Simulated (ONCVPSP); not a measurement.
# Building the ONCV potential for Ir (Z = 77) (PBE, fully relativistic).

Input for ONCVPSP 4.0.1:

```
# ATOM AND REFERENCE CONFIGURATION
# atsym  z   nc   nv     iexc    psfile
  Ir 77.00   11    4        4      upf
#
#   n    l    f
    1    0    2.00
    2    0    2.00
    2    1    6.00
    3    0    2.00
    3    1    6.00
    3    2   10.00
    4    0    2.00
    4    1    6.00
    4    2   10.00
    4    3   14.00
    5    0    2.00
    5    1    6.00
    5    2    7.00
    6    0    1.50
    6    1    0.50
#
# PSEUDOPOTENTIAL AND OPTIMIZATION
# lmax
    2
#
#   l,   rc,      ep,       ncon, nbas, qcut
    0    2.20    0.00    4    8    3.60
    1    1.65    0.00    5    8    8.90
    2    1.85    0.00    4    9    9.50
#
# LOCAL POTENTIAL
# lloc, lpopt,  rc(5),   dvloc0
    4    5    1.15    3.00
#
# VANDERBILT-KLEINMAN-BYLANDER PROJECTORs
# l, nproj, debl
    0    3    1.40
    1    3    2.90
    2    3    2.20
#
# MODEL CORE CHARGE
# icmod, fcfact, rcfact
    3    5.00    1.70
#
# LOG DERIVATIVE ANALYSIS
# epsh1, epsh2, depsh
   -4.00    5.00    0.02
#
# OUTPUT GRID
# rlmax, drl
    6.00    0.01
#
# TEST CONFIGURATIONS
# ncnf
    4
# nvcnf
#   n    l    f
    4
    5    1    6.00
    5    2    7.00
    6    0    2.00
    6    1    0.00
#
    4
    5    1    6.00
    5    2    7.00
    6    0    1.00
    6    1    0.00
#
    4
    5    1    6.00
    5    2    7.00
    6    0    0.00
    6    1    0.00
#
    4
    5    1    6.00
    5    2    6.00
    6    0    0.00
    6    1    0.00
#
```

Command:

```bash
oncvpspr.x < Ir.dat > Ir.out
```

Resulting log (shortened: citation, most of the input echo, consistency checks and plot data are left out):

```
[... start of the log left out ...]
    4    0    2.00    -2.4399314D+01
    4    1    6.00    -1.7413488D+01    -2.0511238D+01
    4    2   10.00    -1.0473071D+01    -1.1047975D+01
    4    3   14.00    -2.2642152D+00    -2.3788367D+00
    5    0    2.00    -3.6283330D+00
    5    1    6.00    -1.9095368D+00    -2.4086501D+00
    5    2    7.00    -2.7918718D-01    -3.2464866D-01
    6    0    1.50    -2.5809444D-01
    6    1    0.50    -5.6901551D-02    -8.0118383D-02

Reference configufation results
  iterations    29
  all-electron total energy (Ha)   -1.78579331D+04

Begin loop to  construct optimized pseudo wave functions
and semi-local pseudopoentials for all angular momenta

   Wellstate for l =  0  n =  7 kap= -1
     eigenvalue =   1.1419
     asymptotic potential =   1.6419
     half-point radius =  3.5602

   Wellstate for l =  0  n =  8 kap= -1
     eigenvalue =   2.5419
     asymptotic potential =   3.0419
     half-point radius =  3.8912

Calculating optimized projector #   1

 for l=   0

    Fraction of norm inside rc  0.275998
    Optimizing pswf for qcut=   3.61 a_B^-1,  ecut=   6.51 Ha
    Residual kinetic energy error=  3.89D-05 Ha
 ERROR pspot:  first pseudo wave function has node,          program will stop
 ERROR pspot: try changing psp parameters for this l
```

The run stopped because the optimised pseudo-wave of the first projector has a node, so the radial equation cannot be inverted for a potential.

The run took about 0.42 s on one core of a shared server CPU.
